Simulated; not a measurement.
All-electron atom: the thallium ion Tl6+ in [Xe] 4f14 5d6 6p1 (not the ground configuration). Calculated with a radial shooting solver on a logarithmic mesh with Libxc functionals: scalar-relativistic Kohn-Sham, r2SCAN, spin-polarised, spherical densities, finite nucleus; open shells are filled with parallel spins first (spin-orbit coupling, left out, can overturn this in heavy ions); meta-GGA in the generalised Kohn-Sham scheme; Fermi nuclear charge, rms radius 5.4759 fm.

Unscreened Slater integrals over Kohn-Sham orbitals (hartree). They are taken over the spin-up orbitals.

integral,value
"F0(6p,6p)",0.41670
"F2(6p,6p)",0.22997
"F0(6p,5d)",0.49633
"F2(6p,5d)",0.18448
"G1(6p,5d)",0.065892
"G3(6p,5d)",0.061381
"F0(6p,5p)",0.51299
"F2(6p,5p)",0.15577
"G0(6p,5p)",0.029542
"G2(6p,5p)",0.041392
"F0(6p,4f)",0.55197
"F2(6p,4f)",0.080113
"G2(6p,4f)",0.019631
"G4(6p,4f)",0.018716
"F0(5d,5d)",0.74635
"F2(5d,5d)",0.39865
"F4(5d,5d)",0.26981
"F0(5d,5p)",0.81574
"F2(5d,5p)",0.42336
"G1(5d,5p)",0.52032
"G3(5d,5p)",0.32689
"F0(5d,4f)",0.94628
"F2(5d,4f)",0.24416
"F4(5d,4f)",0.11734
"G1(5d,4f)",0.077248
"G3(5d,4f)",0.076163
"G5(5d,4f)",0.061980
"F0(5p,5p)",0.91551
"F2(5p,5p)",0.49731
"F0(5p,4f)",1.1239
"F2(5p,4f)",0.35208
"G2(5p,4f)",0.12678
"G4(5p,4f)",0.10978
"F0(4f,4f)",1.9558
"F2(4f,4f)",0.98104
"F4(4f,4f)",0.62696
"F6(4f,4f)",0.45449

Derived for the open shells (J is the average intra-shell exchange parameter used in DFT+U). 5d: Racah B = F2/49 - 5 F4/441 = 0.005077 hartree, C = 35 F4/441 = 0.02141 hartree, C/B = 4.22, F4/F2 = 0.677, J = (F2 + F4)/14 = 0.04775 hartree. 6p: J = F2/5 = 0.04599 hartree.

Time and hardware: the calculation behind this took 0.34 s of wall time on one thread (processor not recorded).
